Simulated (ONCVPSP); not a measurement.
## Debugging a pseudopotential input (calcium (Ca), ONCVPSP 4.0.1)

Command:

```bash
oncvpsp.x < Ca.dat > Ca.out
```

Input:

```
# ATOM AND REFERENCE CONFIGURATION
# atsym  z   nc   nv     iexc    psfile
  Ca 20.00    4    2  -001012      upf
#
#   n    l    f
    1    0    2.00
    2    0    2.00
    2    1    6.00
    3    0    2.00
    3    1    6.00
    4    0    0.00
#
# PSEUDOPOTENTIAL AND OPTIMIZATION
# lmax
    2
#
#   l,   rc,      ep,       ncon, nbas, qcut
    0    2.75    0.00    4    8    3.00
    1    1.75    0.00    4    7    9.20
    2    1.75    0.36    3    7    5.90
#
# LOCAL POTENTIAL
# lloc, lpopt,  rc(5),   dvloc0
    2    5    1.75    0.00
#
# VANDERBILT-KLEINMAN-BYLANDER PROJECTORs
# l, nproj, debl
    0    2    0.40
    1    1    2.10
    2    0    0.70
#
# MODEL CORE CHARGE
# icmod, fcfact, rcfact
    3    4.50    1.15
#
# LOG DERIVATIVE ANALYSIS
# epsh1, epsh2, depsh
   -3.00    5.00    0.02
#
# OUTPUT GRID
# rlmax, drl
    6.00    0.01
#
# TEST CONFIGURATIONS
# ncnf
    4
# nvcnf
#   n    l    f
    2
    3    1    6.00
    4    0    2.00
#
    2
    3    1    6.00
    4    0    1.00
#
    2
    3    1    6.00
    4    0    0.00
#
    2
    3    1    6.00
    4    0    1.50
#
```

This is an input that runs to its end, with one change: occupation of the last valence shell set to 0.00. The unchanged file is no sound one. Note: ghosts flagged at negative energy: s at -47.7 eV; no localised positive-energy state flagged. A true bound ghost makes a file unfit for plane-wave use.

Question: How does the run end?

Answer: The program refuses the input: "test_data: f <= 0.0, reference configuration line 6".

```
ONCVPSP  (Optimized Norm-Conservinng Vanderbilt PSeudopotential)
scalar-relativistic version 4.0.1

test_data: f <= 0.0, reference configuration line   6
ERROR: test_data found   1 ERROR; stopping
```
